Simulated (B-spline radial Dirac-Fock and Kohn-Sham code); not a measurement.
These are calculated numbers from a B-spline atomic structure program; the model is multi-electron Dirac-Fock with separately optimised hole states, Breit and Lamb-shift corrections added in first order. Free atoms and ions in their tabulated ground configurations, energies from the vacuum level.

**Question.** Order these levels by binding energy, lowest first.
A. Fr 3s
B. Pm⁷⁺ 2s
C. Ni 1s
D. Gd⁵⁺ 2p3/2
E. Pm 2p1/2
F. Rf⁺ 3s

**Answer.** A (4661.1 eV), E (7017.8 eV), D (7323.4 eV), B (7549.8 eV), F (8206.5 eV), C (8345.6 eV).
